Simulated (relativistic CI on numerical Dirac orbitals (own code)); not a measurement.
**Level scheme of Lr35+**

Calculated at this level of theory: Dirac-Coulomb-Breit CI, separate exchange-only KLI orbitals for each configuration, QED by a radiative potential, unscaled Slater integrals (own radial code, finite nucleus).

CI space (outside the closed core [Kr] 4d10): 4f14.5s2.5p6, 4f14.5s2.5p5.5d, 4f14.5s2.5p5.5f, 4f14.5s.5p6.5d, 4f14.5s2.5p5.5g, 4f14.5s.5p6.5f, 4f14.5s2.5p5.6s, 4f14.5s.5p6.5g, 4f14.5s2.5p5.6p, 4f13.5s2.5p6.5d, 4f14.5s2.5p5.6d, 4f14.5s.5p6.6s, 4f14.5s.5p6.6p, 4f14.5s2.5p5.6f, 4f14.5p6.5d.5f, 4f14.5s2.5p5.7s, 4f14.5p6.5d2, 4f14.5p5.5d3, 4f14.5p5.5d2.5f, 4f14.5p5.5d2.5g, 4f14.5p5.5d2.6s, 4f14.5p6.5f2, 4f14.5p5.5d.5f2, 4f14.5p5.5f3, 4f14.5p5.5f2.5g, 4f14.5p5.5f2.6s, 4f14.5p6.5g2, 4f14.5p5.5d.5g2, 4f14.5p5.5f.5g2, 4f14.5p5.5g3, 4f14.5p5.5g2.6s. Double excitations out of closed p, d and f shells are left out; levels of such configurations are missing from the list, as are those of other unlisted configurations, and high levels can miss mixing partners. These lack a partner that the ground configuration has and come out too high: 4f14.5s2.5p5.6p, 4f13.5s2.5p6.5d, 4f14.5s2.5p5.6d, 4f14.5s2.5p5.6f, 4f14.5s2.5p5.7s.

| No. | Configuration | Term | J | E (eV) | % | Lifetime (s) | jj configuration (%) |
| --- | --- | --- | --- | --- | --- | --- | --- |
| 1 | 4f14.5s2.5p6 | 1S | 0 | 0.000 | 100 |  | closed (100) |
| 2 | 4f14.5s2.5p5.5d | 3P° | 0 | 131.607 | 100 |  | 5p3/2^3 5d3/2 (100) |
| 3 | 4f14.5s2.5p5.5d | 3P° | 1 | 135.716 | 69 | 9.29e-11 | 5p3/2^3 5d3/2 (96) |
| 4 | 4f14.5s2.5p5.5d | 3F° | 3 | 137.532 | 56 | 1.67e-02 | 5p3/2^3 5d3/2 (100) |
| 5 | 4f14.5s2.5p5.5d | 3D° | 2 | 138.561 | 54 | 7.24e-03 | 5p3/2^3 5d3/2 (100) |
| 6 | 4f14.5s2.5p5.5d | 3F° | 4 | 159.478 | 100 | 1.61e-05 | 5p3/2^3 5d5/2 (100) |
| 7 | 4f14.5s2.5p5.5d | 1D° | 2 | 161.482 | 47 | 9.15e-06 | 5p3/2^3 5d5/2 (100) |
| 8 | 4f14.5s2.5p5.5d | 3D° | 3 | 165.571 | 69 | 8.94e-06 | 5p3/2^3 5d5/2 (100) |
| 9 | 4f14.5s2.5p5.5d | 1P° | 1 | 179.776 | 54 | 6.63e-13 | 5p3/2^3 5d5/2 (94) |
| 10 | 4f14.5s2.5p5.5d | 3F° | 2 | 280.580 | 73 | 2.97e-08 | 5p1/2 5p3/2^4 5d3/2 (100) |
| 11 | 4f14.5s2.5p5.5d | 1P° | 1 | 294.753 | 45 | 2.16e-13 | 5p1/2 5p3/2^4 5d3/2 (98) |
| 12 | 4f14.5s2.5p5.5d | 3P° | 2 | 306.163 | 45 | 2.90e-08 | 5p1/2 5p3/2^4 5d5/2 (100) |
| 13 | 4f14.5s2.5p5.5d | 3F° | 3 | 307.852 | 43 | 2.87e-08 | 5p1/2 5p3/2^4 5d5/2 (100) |
| 14 | 4f14.5s2.5p5.5f | 3D | 1 | 332.377 | 95 | 1.32e-12 | 5p3/2^3 5f5/2 (95) |
| 15 | 4f14.5s2.5p5.5f | 3D | 2 | 336.727 | 69 | 1.09e-12 | 5p3/2^3 5f5/2 (79) |
| 16 | 4f14.5s2.5p5.5f | 3G | 4 | 338.902 | 56 | 7.93e-13 | 5p3/2^3 5f5/2 (100) |
| 17 | 4f14.5s2.5p5.5f | 3F | 3 | 340.849 | 56 | 7.87e-13 | 5p3/2^3 5f5/2 (96) |
| 18 | 4f14.5s2.5p5.5f | 3G | 5 | 343.189 | 100 | 9.96e-13 | 5p3/2^3 5f7/2 (100) |
| 19 | 4f14.5s2.5p5.5f | 1F | 3 | 344.926 | 52 | 1.09e-12 | 5p3/2^3 5f7/2 (95) |
| 20 | 4f14.5s2.5p5.5f | 3F | 4 | 348.347 | 69 | 9.63e-13 | 5p3/2^3 5f7/2 (100) |
| 21 | 4f14.5s2.5p5.5f | 1D | 2 | 351.228 | 63 | 1.09e-12 | 5p3/2^3 5f7/2 (80) |
| 22 | 4f14.5s.5p6.5d | 3D | 1 | 384.653 | 95 | 2.56e-13 | 5s 5d3/2 (95) |
| 23 | 4f14.5s.5p6.5d | 3D | 2 | 385.988 | 67 | 3.09e-13 | 5s 5d3/2 (95) |
| 24 | 4f14.5s2.5p5.6s | 3P° | 2 | 390.648 | 100 | 2.64e-09 | 5p3/2^3 6s (100) |
| 25 | 4f14.5s2.5p5.6s | 1P° | 1 | 392.464 | 66 | 3.73e-13 | 5p3/2^3 6s (100) |
| 26 | 4f14.5s.5p6.5d | 3D | 3 | 407.040 | 97 | 3.24e-13 | 5s 5d5/2 (97) |
| 27 | 4f14.5s.5p6.5d | 1D | 2 | 412.624 | 71 | 3.28e-13 | 5s 5d5/2 (98) |
| 28 | 4f14.5s2.5p5.6p | 3P | 1 | 435.634 | 49 | 4.92e-13 | 5p3/2^3 6p1/2 (100) |
| 29 | 4f14.5s2.5p5.6p | 3D | 2 | 436.510 | 50 | 4.84e-13 | 5p3/2^3 6p1/2 (100) |
| 30 | 4f14.5s2.5p5.5f | 3G | 3 | 483.452 | 72 | 7.87e-13 | 5p1/2 5p3/2^4 5f5/2 (100) |

Energies count from the lowest computed level; ° marks odd parity; lifetimes are radiative, by E1, M1, E2, M2, E3 decay to levels of this space only; some are left blank where a channel outside the calculation adds to the decay or the decay crosses a small, uncertain gap. Filled j subshells are mostly left out of the jj labels.

The mean weight of the leading LS term, summed over parents, in these 30 levels is 69 %, and that of the leading jj configuration (from the same eigenvectors) 97 %, so jj coupling describes them better and the LS labels are nominal.

At this charge energies of transitions that change n are usually good to better than 1 %, and those within a shell (Δn = 0) to a few per cent.

LS names give the leading component of a level, which can be under half, so a name can repeat, a term be missing and a line seem to break the LS rules.

Cost: the calculation behind this took 7.2 s of wall time on one thread of Arm Neoverse V2. The host was shared with other jobs, which can slow a run.
